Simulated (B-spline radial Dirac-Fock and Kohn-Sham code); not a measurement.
# Ionisation of each subshell: Cu³⁺

System: the Cu³⁺ ion in the configuration 1s2 2s2 2p6 3s2 3p6 3d8, inside a Watson sphere of charge -3 and radius 2.4 Å (a model of the Madelung potential; inside it an electron's potential energy is raised by 18.0 eV); nuclear rms radius 3.8823 fm (A = 63).

Input file task.json (cfg lists n, l and occupation; rrms is the nuclear radius in fm):

```json
{"items": [{
  "Z": 29,
  "q": 3,
  "cfg": [[1, 0, 2], [2, 0, 2], [2, 1, 6], [3, 0, 2], [3, 1, 6], [3, 2, 8]],
  "A": 63,
  "rrms": 3.8823,
  "watson": [-3, 2.4],
  "do": ["binding"]
}]}
```

Run with: `python xray_run.py task.json out`

These are calculated numbers from a radial finite-basis atomic code; the model is Dirac-Fock (average of configuration) total-energy differences with a finite nucleus, the Breit interaction including its frequency dependence, and self-energy and vacuum-polarisation corrections. The model has no electron correlation. Energies are counted from the vacuum level.

All terms are in eV, carry their sign (relaxation lowers the binding energy) and add up to the binding energy; ⟨r⟩ is the mean radius of the orbital in the initial state.

| subshell | −ε (Koopmans) | relaxation | Breit | QED | binding energy | ⟨r⟩ (bohr) |
| --- | --- | --- | --- | --- | --- | --- |
| K (1s) | 9082.0 | -44.17 | -11.01 | -5.22 | 9021.6 | 0.052 |
| L1 (2s) | 1164.9 | -20.49 | -0.77 | -0.54 | 1143.1 | 0.234 |
| L2 (2p1/2) | 1019.1 | -22.35 | -1.33 | 0.07 | 995.5 | 0.204 |
| L3 (2p3/2) | 998.4 | -22.06 | -0.86 | 0.02 | 975.5 | 0.207 |
| M1 (3s) | 169.6 | -4.42 | -0.08 | -0.08 | 165.0 | 0.705 |
| M2 (3p1/2) | 122.0 | -4.18 | -0.14 | 0.01 | 117.7 | 0.731 |
| M3 (3p3/2) | 119.2 | -4.05 | -0.08 | 0.00 | 115.0 | 0.740 |
| M4,5 (3d) | 42.51 | -3.43 | 0.01 | 0.00 | 39.09 | 0.847 |

For the deepest level, K (1s), the Breit terms make up -0.122 % of the binding energy, QED -0.058 % and orbital relaxation -0.490 %.

Spin-orbit splittings: 2p 20.05 eV, 3p 2.64 eV.
